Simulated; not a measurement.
A short molecular-dynamics run on C₂₀H₂₈B.

```yaml
crystal:
  periodic: [false, false, false]
  atoms:
    - {symbol: B, position_ang: [-2.786119, -1.063685, -1.714907]}
    - {symbol: C, position_ang: [-2.734182, 1.740127, 1.129446]}
    - {symbol: C, position_ang: [-0.544829, -0.596130, -3.023566]}
    - {symbol: C, position_ang: [-0.529182, -2.375521, -1.259496]}
    - {symbol: C, position_ang: [-0.472826, -0.315150, 0.272998]}
    - {symbol: C, position_ang: [1.163680, -2.337441, 0.581953]}
    - {symbol: C, position_ang: [1.302907, -0.585079, -1.254396]}
    - {symbol: C, position_ang: [1.133512, -0.596212, 2.318979]}
    - {symbol: C, position_ang: [-0.546677, 0.812823, -0.864044]}
    - {symbol: C, position_ang: [-0.595090, 2.989115, 0.551010]}
    - {symbol: C, position_ang: [1.268827, 1.242352, 0.564755]}
    - {symbol: C, position_ang: [-0.559827, 1.229447, 2.349720]}
    - {symbol: C, position_ang: [2.992683, -0.603075, 0.621126]}
    - {symbol: C, position_ang: [-1.412009, -1.585727, -2.234053]}
    - {symbol: C, position_ang: [-1.435333, 2.277736, 1.633914]}
    - {symbol: C, position_ang: [0.283684, 0.249309, -2.043161]}
    - {symbol: C, position_ang: [0.361378, -1.461328, -0.389300]}
    - {symbol: C, position_ang: [0.329708, 0.365863, 1.431230]}
    - {symbol: C, position_ang: [2.058082, -1.479226, 1.478970]}
    - {symbol: C, position_ang: [2.160797, 0.303148, -0.303049]}
    - {symbol: C, position_ang: [0.242246, 2.011065, -0.283138]}
    - {symbol: H, position_ang: [-3.387264, -0.199770, -2.333282]}
    - {symbol: H, position_ang: [-3.358863, -1.620900, -0.792509]}
    - {symbol: H, position_ang: [-3.244097, 0.919413, 1.657451]}
    - {symbol: H, position_ang: [-3.310325, 2.297048, 0.373888]}
    - {symbol: H, position_ang: [-1.178116, 0.067519, -3.648756]}
    - {symbol: H, position_ang: [0.147777, -1.129257, -3.712723]}
    - {symbol: H, position_ang: [-1.153479, -3.005657, -0.590262]}
    - {symbol: H, position_ang: [0.142939, -3.068180, -1.815311]}
    - {symbol: H, position_ang: [-1.468525, -0.666604, 0.610730]}
    - {symbol: H, position_ang: [0.472578, -2.946469, 1.205595]}
    - {symbol: H, position_ang: [1.770057, -3.057027, -0.011093]}
    - {symbol: H, position_ang: [1.970232, -1.194107, -1.904082]}
    - {symbol: H, position_ang: [0.441230, -1.229946, 2.916353]}
    - {symbol: H, position_ang: [1.718447, 0.005179, 3.049295]}
    - {symbol: H, position_ang: [-1.583122, 1.083581, -1.153868]}
    - {symbol: H, position_ang: [-1.259733, 3.581280, -0.114025]}
    - {symbol: H, position_ang: [0.092042, 3.716958, 1.035054]}
    - {symbol: H, position_ang: [1.913189, 1.908348, 1.180810]}
    - {symbol: H, position_ang: [-1.199808, 0.560713, 2.966236]}
    - {symbol: H, position_ang: [0.115282, 1.751540, 3.063103]}
    - {symbol: H, position_ang: [3.667816, -1.246667, 0.016441]}
    - {symbol: H, position_ang: [3.642660, 0.014506, 1.278327]}
    - {symbol: H, position_ang: [-1.889204, -2.314442, -2.958001]}
    - {symbol: H, position_ang: [-1.692447, 3.054834, 2.402746]}
    - {symbol: H, position_ang: [0.775655, 1.071328, -2.603907]}
    - {symbol: H, position_ang: [2.664095, -2.131152, 2.143662]}
    - {symbol: H, position_ang: [2.834618, 0.933705, -0.923694]}
    - {symbol: H, position_ang: [0.734037, 2.581814, -1.098670]}
basis:
  gaussian: {orbitals: "6-31G*"}
magnetization: {spin_polarized: true, initial_magnetization: 1}
hamiltonian: {xc: {name: r2SCAN}, dispersion: d3bjatm}
md: {timestep: 2 fs, n_steps: 25, ensemble: nve, temperature: 700, initial_velocities: maxwell_boltzmann, seed: 408}
scf: {omitted_lower_state_checks: [starts]}
```

```sh
$ dft run in.yaml --threads 2 --pin off --events-out ev --progress --plain --max-ram 32768MiB --backend cuda --devices 0, --max-vram 18GiB
```

| step | time (fs) | potential energy (eV) | kinetic (eV) | T (K) | conserved (eV) |
| --- | --- | --- | --- | --- | --- |
| 0 | 0.0 | -21859.6737 | 4.2527 | 700 | -21855.4211 |
| 1 | 2.0 | -21857.8113 | 2.8508 | 469 | -21854.9605 |
| 2 | 4.0 | -21857.2916 | 2.1989 | 362 | -21855.0927 |
| 3 | 6.0 | -21857.2991 | 2.0691 | 341 | -21855.2300 |
| 4 | 8.0 | -21855.9421 | 1.0481 | 173 | -21854.8940 |
| 5 | 10.0 | -21857.5786 | 2.1773 | 358 | -21855.4014 |
| 6 | 12.0 | -21857.3831 | 2.2470 | 370 | -21855.1361 |
| 7 | 14.0 | -21857.1791 | 2.0576 | 339 | -21855.1215 |
| 8 | 16.0 | -21857.7700 | 2.4890 | 410 | -21855.2810 |
| 9 | 18.0 | -21856.8369 | 1.7230 | 284 | -21855.1139 |
| 10 | 20.0 | -21856.7546 | 1.7240 | 284 | -21855.0306 |
| 11 | 22.0 | -21857.1235 | 2.0396 | 336 | -21855.0839 |
| 12 | 24.0 | -21856.2130 | 1.3577 | 223 | -21854.8553 |
| 13 | 26.0 | -21857.0731 | 1.9992 | 329 | -21855.0740 |
| 14 | 28.0 | -21856.9603 | 1.9860 | 327 | -21854.9743 |
| 15 | 30.0 | -21856.8881 | 1.8949 | 312 | -21854.9932 |
| 16 | 32.0 | -21857.9199 | 2.5496 | 420 | -21855.3704 |
| 17 | 34.0 | -21857.1146 | 2.1126 | 348 | -21855.0020 |
| 18 | 36.0 | -21857.5696 | 2.3773 | 391 | -21855.1922 |
| 19 | 38.0 | -21857.4474 | 2.2874 | 377 | -21855.1599 |
| 20 | 40.0 | -21857.1212 | 1.9855 | 327 | -21855.1357 |
| 21 | 42.0 | -21857.2722 | 2.2209 | 366 | -21855.0513 |
| 22 | 44.0 | -21857.0567 | 2.2330 | 368 | -21854.8236 |
| 23 | 46.0 | -21857.2272 | 2.2889 | 377 | -21854.9382 |
| 24 | 48.0 | -21857.3931 | 2.4422 | 402 | -21854.9508 |
| 25 | 50.0 | -21857.3517 | 2.4835 | 409 | -21854.8682 |

Velocities are drawn at the set temperature; a run this short doesn't reach equilibrium. The conserved energy moves by 0.60 eV, a sign that the time step is too long.

The 6-31G sets use Cartesian d functions.

Frames (Å, forces in eV/Å):

```xyz
49
time=0.0 fs
B    -2.786   -1.064   -1.715   -0.242    0.122    0.129
C    -2.734    1.740    1.129   -0.347   -0.141   -0.124
C    -0.545   -0.596   -3.024    0.028    0.039   -0.293
C    -0.529   -2.376   -1.259    0.061   -0.305    0.073
C    -0.473   -0.315    0.273   -0.274   -0.119    0.104
C     1.164   -2.337    0.582   -0.049   -0.300   -0.022
C     1.303   -0.585   -1.254    0.114   -0.246   -0.152
C     1.134   -0.596    2.319   -0.053    0.023    0.300
C    -0.547    0.813   -0.864   -0.318    0.078   -0.090
C    -0.595    2.989    0.551   -0.012    0.273   -0.056
C     1.269    1.242    0.565    0.107    0.159    0.247
C    -0.560    1.229    2.350    0.030   -0.091    0.286
C     2.993   -0.603    0.621    0.299   -0.014    0.018
C    -1.412   -1.586   -2.234   -0.261   -0.154   -0.168
C    -1.435    2.278    1.634   -0.037    0.312    0.287
C     0.284    0.249   -2.043    0.158    0.245   -0.086
C     0.361   -1.461   -0.389    0.029    0.091    0.014
C     0.330    0.366    1.431    0.036   -0.016   -0.087
C     2.058   -1.479    1.479    0.137   -0.161    0.165
C     2.161    0.303   -0.303    0.117    0.179   -0.179
C     0.242    2.011   -0.283    0.168    0.090   -0.244
H    -3.387   -0.200   -2.333    0.199   -0.286    0.193
H    -3.359   -1.621   -0.793    0.187    0.171   -0.304
H    -3.244    0.919    1.657    0.204    0.348   -0.225
H    -3.310    2.297    0.374    0.232   -0.239    0.318
H    -1.178    0.068   -3.649    0.190   -0.204    0.217
H     0.148   -1.129   -3.713   -0.207    0.144    0.222
H    -1.153   -3.006   -0.590    0.179    0.202   -0.204
H     0.143   -3.068   -1.815   -0.197    0.215    0.146
H    -1.469   -0.667    0.611    0.290    0.100   -0.097
H     0.473   -2.946    1.206    0.206    0.191   -0.170
H     1.770   -3.057   -0.011   -0.166    0.222    0.166
H     1.970   -1.194   -1.904   -0.186    0.167    0.180
H     0.441   -1.230    2.916    0.206    0.173   -0.187
H     1.718    0.005    3.049   -0.159   -0.170   -0.224
H    -1.583    1.084   -1.154    0.320   -0.071    0.084
H    -1.260    3.581   -0.114    0.197   -0.207    0.199
H     0.092    3.717    1.035   -0.204   -0.240   -0.127
H     1.913    1.908    1.181   -0.179   -0.184   -0.167
H    -1.200    0.561    2.966    0.180    0.199   -0.199
H     0.115    1.752    3.063   -0.199   -0.134   -0.227
H     3.668   -1.247    0.016   -0.221    0.184    0.172
H     3.643    0.015    1.278   -0.213   -0.176   -0.189
H    -1.889   -2.314   -2.958    0.209    0.162    0.164
H    -1.692    3.055    2.403    0.096   -0.244   -0.236
H     0.776    1.071   -2.604   -0.146   -0.244    0.156
H     2.664   -2.131    2.144   -0.180    0.196   -0.200
H     2.835    0.934   -0.924   -0.185   -0.180    0.177
H     0.734    2.582   -1.099   -0.145   -0.160    0.240
49
time=16.0 fs
B    -2.839   -1.082   -1.776    1.773   -0.465   -0.642
C    -2.673    1.786    1.079   -1.004   -1.906    1.008
C    -0.615   -0.527   -3.054   -1.217    1.494    0.087
C    -0.516   -2.380   -1.226   -0.717    1.015   -0.706
C    -0.474   -0.277    0.311   -0.276   -1.416   -1.071
C     1.113   -2.268    0.665    0.375   -1.637   -1.183
C     1.267   -0.651   -1.245    0.371    0.035    0.505
C     1.166   -0.602    2.347    0.772   -1.910   -0.147
C    -0.551    0.837   -0.821   -0.032    0.315   -0.921
C    -0.636    3.019    0.539   -0.681   -0.162   -1.692
C     1.335    1.252    0.507   -1.189    0.060    1.098
C    -0.615    1.063    2.293    0.166    0.911    0.770
C     3.059   -0.512    0.685   -1.180   -1.527   -0.556
C    -1.440   -1.642   -2.311    0.271    1.179    1.017
C    -1.377    2.252    1.654   -0.998   -0.223   -0.440
C     0.279    0.234   -2.012   -0.681   -0.286    0.013
C     0.313   -1.446   -0.313    0.677    0.889   -1.842
C     0.400    0.316    1.404   -1.207    1.351    0.729
C     2.103   -1.492    1.489    0.476    2.030    0.024
C     2.201    0.275   -0.363    0.868    0.411    0.239
C     0.238    2.071   -0.291    1.436   -1.396    0.361
H    -3.406   -0.237   -2.329   -0.411    0.856   -0.717
H    -3.400   -1.558   -0.900   -0.641   -0.815    1.320
H    -3.207    0.856    1.444    0.892    0.925   -0.240
H    -3.342    2.420    0.552   -0.302    0.924   -0.611
H    -1.387    0.318   -3.552    2.081   -2.299    0.955
H     0.063   -0.963   -3.809   -0.321    0.215   -0.154
H    -1.220   -2.898   -0.560    0.334   -0.808   -0.257
H     0.231   -2.993   -1.788   -0.707   -0.264    0.609
H    -1.461   -0.686    0.616    0.269    0.546    0.290
H     0.375   -2.728    1.323    0.019   -0.527    0.403
H     1.592   -3.098    0.068   -0.234    0.492    0.532
H     1.842   -1.360   -1.881    0.073    0.439    0.144
H     0.564   -1.379    2.919   -0.051    1.359   -0.289
H     1.744   -0.007    3.057   -0.035    0.206    0.235
H    -1.563    1.166   -1.159    0.321   -0.493    0.292
H    -1.376    3.450   -0.243    0.701   -0.546    1.332
H    -0.116    3.887    0.902    0.763    0.433    0.411
H     1.947    1.886    1.184    0.071   -0.139   -0.455
H    -1.384    0.321    2.632    0.613    0.426   -0.104
H    -0.138    1.451    3.217    0.136   -0.208   -0.247
H     3.843   -1.146    0.230   -0.099    0.350   -0.251
H     3.549    0.161    1.404   -0.058    0.040   -0.157
H    -1.815   -2.415   -3.014    0.182    0.013   -0.133
H    -1.635    2.951    2.472    0.156    0.108   -0.041
H     0.840    1.022   -2.508   -0.046    0.326   -0.437
H     2.778   -2.132    2.061   -0.279   -0.287    0.425
H     2.932    0.844   -1.013   -0.837   -0.261    0.311
H     0.786    2.568   -1.116   -0.594    0.233    0.183
49
time=32.0 fs
B    -2.816   -1.145   -1.833   -0.980    0.022    0.646
C    -2.716    1.810    1.077    0.380    2.073   -0.244
C    -0.646   -0.523   -2.975    2.739   -0.823   -0.127
C    -0.615   -2.350   -1.253    1.736   -0.920    0.304
C    -0.454   -0.316    0.260    0.975    1.277    0.608
C     1.099   -2.337    0.673    0.435    1.318    0.460
C     1.297   -0.644   -1.228   -0.190    1.026   -0.852
C     1.239   -0.567    2.338   -0.454    2.450   -0.503
C    -0.532    0.839   -0.857   -0.506   -1.152    0.328
C    -0.589    2.959    0.535    1.800   -0.037    1.765
C     1.285    1.252    0.567    1.668    0.639   -0.950
C    -0.610    1.074    2.309   -0.434    0.340    0.287
C     3.016   -0.549    0.656    1.712    0.414   -0.991
C    -1.426   -1.585   -2.270   -0.023   -1.353   -0.498
C    -1.401    2.223    1.640    0.382    0.406    0.420
C     0.264    0.256   -2.025    1.087    0.286   -0.953
C     0.315   -1.461   -0.396    0.048   -0.970    1.845
C     0.390    0.395    1.424    0.656   -1.331   -0.016
C     2.135   -1.426    1.512   -1.331   -2.332   -0.291
C     2.176    0.280   -0.308   -0.983    0.399   -0.829
C     0.295    1.995   -0.277   -2.181    1.580   -1.239
H    -3.350   -0.296   -2.512   -0.264   -0.210    0.302
H    -3.344   -1.683   -0.853    0.060    0.450   -0.650
H    -3.119    0.854    1.196   -0.743   -1.472    0.201
H    -3.295    2.605    0.575    0.059   -0.584    0.184
H    -1.293    0.176   -3.367   -1.749    1.779   -1.174
H    -0.073   -0.912   -3.857   -0.044    0.064    0.672
H    -1.226   -3.033   -0.636   -0.069    0.467    0.107
H     0.105   -3.039   -1.743   -0.217    0.054   -0.247
H    -1.417   -0.535    0.696   -0.512   -0.622   -0.180
H     0.470   -2.825    1.463    0.014    0.288   -0.868
H     1.650   -3.113    0.160    0.234   -0.504   -0.381
H     1.959   -1.250   -1.873   -0.176    0.034    0.028
H     0.479   -1.063    2.891   -0.421   -1.262    0.832
H     1.797    0.069    3.066   -0.138   -0.206   -0.344
H    -1.626    0.981   -1.060    0.805    0.654   -0.193
H    -1.305    3.478   -0.061   -0.457    0.526   -0.951
H     0.116    3.752    0.969   -0.873   -0.826   -0.206
H     2.035    1.959    1.012   -0.731   -0.436    0.454
H    -1.319    0.283    2.575   -0.240   -0.012    0.279
H    -0.134    1.333    3.267   -0.002    0.555   -0.127
H     3.889   -1.033    0.091   -1.206    0.050    0.778
H     3.475    0.205    1.305    0.446   -0.113    0.297
H    -1.625   -2.325   -3.091   -0.611    0.119    0.358
H    -1.567    2.991    2.420   -0.251   -0.066    0.023
H     0.750    1.072   -2.681   -0.363   -0.970    1.137
H     2.655   -2.132    2.205    0.259    0.444   -0.596
H     2.755    0.958   -1.000   -0.013   -0.742    0.664
H     0.620    2.662   -1.117    0.670   -0.771    0.431
49
time=50.0 fs
B    -2.907   -1.183   -1.821    0.425    0.186   -0.178
C    -2.804    1.837    1.087    0.785    2.116   -0.396
C    -0.552   -0.514   -3.019   -2.616    0.353   -0.409
C    -0.551   -2.412   -1.243   -1.445    1.711    1.460
C    -0.431   -0.329    0.291   -0.698   -0.454   -0.232
C     1.169   -2.340    0.601    1.062   -0.910   -0.871
C     1.296   -0.590   -1.266    2.193   -0.334    0.062
C     1.224   -0.510    2.332   -1.389    0.264    1.377
C    -0.528    0.797   -0.836    2.143   -0.773   -0.391
C    -0.485    2.932    0.622   -2.445    1.628   -1.120
C     1.254    1.287    0.574   -0.113   -3.021   -0.582
C    -0.627    1.207    2.366    0.359   -0.789    1.505
C     2.986   -0.628    0.593   -1.037    2.012    0.837
C    -1.422   -1.572   -2.232   -0.276    0.867    0.659
C    -1.466    2.249    1.632    0.452    0.238   -0.316
C     0.321    0.237   -2.056   -1.796   -0.557    1.973
C     0.445   -1.470   -0.367   -2.746   -0.709   -1.728
C     0.307    0.354    1.448    0.497    0.730    0.120
C     2.049   -1.444    1.465    0.228   -0.479    0.818
C     2.148    0.337   -0.307   -1.718   -1.984    2.613
C     0.270    1.967   -0.298   -1.136    0.852    1.501
H    -3.607   -0.473   -2.535    0.571   -0.121    0.180
H    -3.525   -1.760   -0.953    0.339   -0.085   -0.043
H    -3.060    0.821    1.105   -0.798   -1.331   -0.144
H    -3.415    2.629    0.573    0.468   -1.080    0.511
H    -1.233    0.210   -3.655    0.996   -1.114    1.432
H     0.069   -0.951   -3.756    0.883   -1.046   -0.986
H    -1.216   -3.047   -0.594    0.067    1.142    0.236
H    -0.065   -3.229   -1.676    1.838   -0.975   -1.595
H    -1.414   -0.723    0.602    0.131   -0.001   -0.108
H     0.428   -2.913    1.161   -0.031   -0.054    0.476
H     1.789   -3.143    0.011   -0.763    1.374    0.978
H     2.104   -1.106   -1.883   -1.110    0.040    0.352
H     0.603   -1.010    3.182    0.908    0.281   -1.452
H     1.848    0.244    2.886   -0.025   -0.720   -0.316
H    -1.461    1.125   -1.168   -2.130    0.236   -0.394
H    -1.148    3.758    0.053    1.611   -1.572    0.884
H     0.277    3.435    1.221   -0.031    0.514    0.023
H     1.814    1.856    1.258    1.193    1.342    0.688
H    -1.273    0.515    3.041    0.878    0.876   -1.063
H     0.053    1.787    3.107   -0.830   -0.876   -0.986
H     3.456   -1.268   -0.060    1.561   -1.839   -1.689
H     3.790   -0.133    1.187   -0.607    0.054   -0.193
H    -1.998   -2.247   -2.912    0.317   -0.483   -0.628
H    -1.655    3.033    2.363   -0.267    0.435    0.336
H     0.793    1.027   -2.551    0.919    1.488   -0.969
H     2.630   -2.099    2.095    0.562   -0.329    0.576
H     2.774    0.839   -0.935    2.035    2.101   -1.733
H     0.726    2.521   -1.077    0.586    0.795   -1.077
```

Hardware: 2 threads of AMD EPYC 7R13 on a shared host and a share (18 GiB) of an NVIDIA H100 80GB HBM3. Wall time 3.8 min, peak host memory 1.4 GiB.
